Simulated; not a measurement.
Single points on Mo(CH)Cl3 (CHCl3Mo).

```yaml
crystal:
  periodic: [false, false, false]
  atoms:
    - {symbol: Mo, position_ang: [-0.006635, -0.003713, -0.482926]}
    - {symbol: C, position_ang: [0.016486, 0.009677, 1.215075]}
    - {symbol: H, position_ang: [0.031303, 0.018208, 2.309588]}
    - {symbol: Cl, position_ang: [2.179969, -0.003251, -1.043640]}
    - {symbol: Cl, position_ang: [-1.115110, 1.889671, -1.014234]}
    - {symbol: Cl, position_ang: [-1.106012, -1.910592, -0.983863]}
basis:
  gaussian: {orbitals: def2-SVP, initial_orbitals: start.molden}
hamiltonian: {xc: pbe, dispersion: d4}
scf: {omitted_lower_state_checks: [starts]}
output: {orbitals: {seedname: orbitals}}
```

The file start.molden holds the orbitals of an earlier run on this structure, at another level or in another basis.

```sh
$ dft run in.yaml --threads 4 --pin off --events-out ev --progress --plain --max-ram 3916MiB
```

It prints (some lines left out):

```
Functional definition: PBE
1104 factors; their error is unknown
mean field evaluation 1: about -40451.7496 eV, gradient 1.2e1 eV
mean field evaluation 2: about -40451.9844 eV, gradient 2.4e-1 eV
mean field evaluation 4: about -40451.9316 eV, gradient 5.0e-4 eV
mean field -40451.93161763 eV, -1486.5810676437 hartree, gradient 1.5e-5 eV, S^2 0.000000; 0 other end points of the search recorded, 0 dependent functions left out
reference -40451.93168415 eV, -1486.5810700884 hartree; 36, 36 occupied and 68, 68 virtual orbitals, 1104 factors
Total energy: -40452.19317740 eV, -1486.5906797882 hartree
Checks for a lower state left out: starts
```

It took 0.95 s on 4 threads of Arm Neoverse V2 on a shared host.

First input, but with `gaussian: {orbitals: def2-TZVP, initial_orbitals: start.molden}` (abridged; 1.6 s):

```
Functional definition: PBE
mean field -40466.76047334 eV, -1487.1260180399 hartree, gradient 2.0e-5 eV, S^2 0.000000
Total energy: -40467.02202140 eV, -1487.1356297537 hartree
Checks for a lower state left out: starts
```

First input, but with `gaussian: {orbitals: def2-TZVP, initial_orbitals: start.molden}`, `hamiltonian: {xc: {name: B3LYP}, dispersion: d4}` (abridged; 2.8 s):

```
Functional definition: B3LYP
mean field -40483.96405205 eV, -1487.7582378965 hartree, gradient 2.0e-5 eV, S^2 0.000000
Total energy: -40484.39452704 eV, -1487.7740575604 hartree
Checks for a lower state left out: starts
```

The first input with `hamiltonian: {xc: pbe0, dispersion: d4}` (abridged; 1.4 s):

```
Functional definition: PBE0
mean field -40453.36038616 eV, -1486.6335739187 hartree, gradient 3.0e-5 eV, S^2 0.000000
Total energy: -40453.58691712 eV, -1486.6418987780 hartree
Checks for a lower state left out: starts
```

Geometry: PBE0-D4/def2-SVP.

In the def2 sets Mo takes a core potential; there is no spin–orbit coupling. B3LYP takes the VWN-RPA correlation. The restricted singlet is unstable towards broken spin symmetry in Hartree–Fock (as tested in another run); at PBE-D4/def2-SVP, B3LYP-D4/def2-TZVP, PBE0-D4/def2-SVP this wasn't settled.
